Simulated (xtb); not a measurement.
Intended: C3H10O3Sn (SMILES C[CH](C)[Sn]([OH])([OH])[OH]), singlet, at a GFN2-xTB geometry (such geometries of metal compounds can be far from the true shape), atoms displaced at random by about 0.06 Å a coordinate, xtb with GFN2-xTB.

Input for xtb:
```
$ xtb mol.xyz --gfn 2 --chrg 0 --uhf 0 --opt --alpb c2cl2 --json

# file mol.xyz
17

C     -1.94858994    -1.71884161    -0.77571924
C     -1.78577101    -0.35418923    -0.24957792
C     -2.34548523     0.76069618    -1.16971624
Sn     0.28207076     0.05668487     0.29999959
O      1.46839159     0.23409437    -1.31723112
O      1.28084541    -1.29462122     1.22443600
O      0.67378669     1.86288080     1.21835136
H     -1.42571905    -1.90882233    -1.68028459
H     -1.53966848    -2.35161332    -0.14607243
H     -2.99737693    -1.96671247    -0.80546807
H     -2.36123655    -0.23206100     0.73445921
H     -3.35883735     0.54589991    -1.42058654
H     -1.77199405     0.70018443    -2.18702315
H     -2.18077107     1.77003014    -0.88407861
H      2.18568538    -0.37501593    -1.54970851
H      1.57819635    -0.99364023     2.15541947
H      1.18734017     2.46987751     0.74438787
```

Output, abridged:

```
   ID    Z sym.   atoms
    1    6 C      1-3
    2   50 Sn     4
    3    8 O      5-7
    4    1 H      8-17

           -------------------------------------------------
          |                Calculation Setup                |
           -------------------------------------------------

########################################################################
[ERROR] Program stopped due to fatal error
-2- Could not setup defaults
-1- solv_model_loadInternalParam: solvent: 'c2cl2' is not parametrized
########################################################################
```

Task: Why isn't this the intended calculation, and what should change?

Result: The solvent name is misspelt. The program stops before any SCF cycle: `-1- solv_model_loadInternalParam: solvent: 'c2cl2' is not parametrized`. Mend: a solvent from the ALPB list, or none as in the mended run.
```diff
-$ xtb mol.xyz --gfn 2 --chrg 0 --uhf 0 --opt --alpb c2cl2 --json
+$ xtb mol.xyz --gfn 2 --chrg 0 --uhf 0 --opt --json
```
The mended run converges to -25.81294 Eh.
